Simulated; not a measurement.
`S[CH2][Al]([SH])[Cl]` + HCl → `[SH][Al]([Cl])[Cl]` + CH₃SH  (ligand exchange at the Al–C bond)

Isolated molecules relaxed with PBE0-D4/def2-TZVP; ΔE leaves out vibrations. CCSD(T)/CBS adds triple-zeta CCSD(T) − MP2 to the extrapolated MP2 energy (def2 sets, frozen cores). This one scheme is used for every species. Functionals use def2-TZVPP. One conformer a species, not always the lowest. Close contacts that the SMILES don't draw, and that count in the energies: Al···S 2.54 Å in `S[CH2][Al]([SH])[Cl]`.

CCSD(T)/CBS gives -146.6 kJ/mol.

Another level gave -155.7 kJ/mol. Which?
A. BLYP-D4/def2-TZVPP
B. B97M-V/def2-TZVPP
C. BHLYP-D4/def2-TZVPP
D. LDA (SPW92)/def2-TZVPP

C. BHLYP-D4 -155.7, B97M-V -150.4, BLYP-D4 -143.8, LDA (SPW92) -128.3 kJ/mol.

Largest T1 diagnostic among the species: 0.010.

From BLYP to BHLYP (50 % exact exchange), in def2-TZVPP and without D4, ΔE moves by −8.7 kJ/mol. The D4 term adds +9.1 kJ/mol with B3LYP and +5.3 kJ/mol with PBE0; it sums over pairs of atoms, weighted by their polarisabilities, and B3LYP, whose exchange is more repulsive, gets the larger term. At CCSD(T), def2-SVP lies −4.1 kJ/mol from the extrapolated value and def2-TZVPP +2.7 kJ/mol.

CCSD(T)/CBS has its own doubt, a few kJ/mol and more with outer-core shells, so smaller differences from it don't rank the levels.

B3LYP here is the variant with VWN-RPA as its local correlation; programs differ in this.

Wall times of runs on species here (2 to 9 atoms): CCSD(T)/def2-SVP single point (4 runs), 0.1 to 2.7 s each; PBE0-D4/def2-TZVPP single point (4 runs), 0.2 to 3.7 s each; PBE0-D4/def2-TZVP relaxation (4 runs), 0.65 to 38 s each; PBE0-D4/def2-TZVP vibrational analysis (4 runs), 1.5 s to 2.3 min each. They ran on 2 to 4 threads of various Arm Neoverse and Intel Xeon processors (where recorded). Some hosts were shared with other jobs. The program was a development build.
